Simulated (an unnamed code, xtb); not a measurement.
One start relaxed at several levels (xtb for GFN2-xTB, else the unnamed code in def2-TZVP; the unnamed code runs restricted): Ge3Se, start arrangement: rhombus, atoms in the order Ge-Se-Ge-Ge.

```xyz
4

Ge    -1.1164     0.2026     0.3079
Se    -0.1080     1.5049    -1.3813
Ge     1.1164    -0.2026    -0.3079
Ge     0.1080    -1.5049     1.3813
```
Charge 0, spin multiplicity 1.

Bonds are judged by distance (1.2 times the sum of covalent radii, 1.32 for bridging hydrogen, 1.5 where pieces are held stiffly; atoms across a flat four-ring of two O, N, S or halogen bridges, and doubly bridged s-block atoms, are not joined).

```json
[
 {"level": "GFN2-xTB", "first stationary point": "minimum", "lowering from it (kcal/mol)": "0.0", "final structure": "network as at the start; planar, 5 bonds (1 Ge with 2 neighbours, 2 Ge with 3 neighbours, 1 Se with 2 neighbours)", "point group": "C2v", "Ge–Ge bonds (Å)": "2.425 to 2.581", "Ge–Se bonds (Å)": "2.400", "lowest mode (cm⁻¹)": "77", "rough cost (core-s, shared machine)": "-"},
 {"level": "PBE0-D3(BJ)", "first stationary point": "minimum", "lowering from it (kcal/mol)": "0.0", "final structure": "network as at the start; planar, 5 bonds (1 Ge with 2 neighbours, 2 Ge with 3 neighbours, 1 Se with 2 neighbours)", "point group": "C2v", "Ge–Ge bonds (Å)": "2.414 to 2.551", "Ge–Se bonds (Å)": "2.375", "lowest mode (cm⁻¹)": "96", "rough cost (core-s, shared machine)": "200"}
]
```

The multiplicity was held at 1; other spin states were not compared, and one may lie lower.
GFN2-xTB: Another start of this set ends 12.6 kcal/mol lower at this level ([Ge]1=[Ge]2[Ge]=[Se@@]12; Cs).
PBE0-D3(BJ): Another start of this set ends 6.76 kcal/mol lower at this level ([Ge]1=[Ge]2[Ge]=[Se@@]12; Cs).
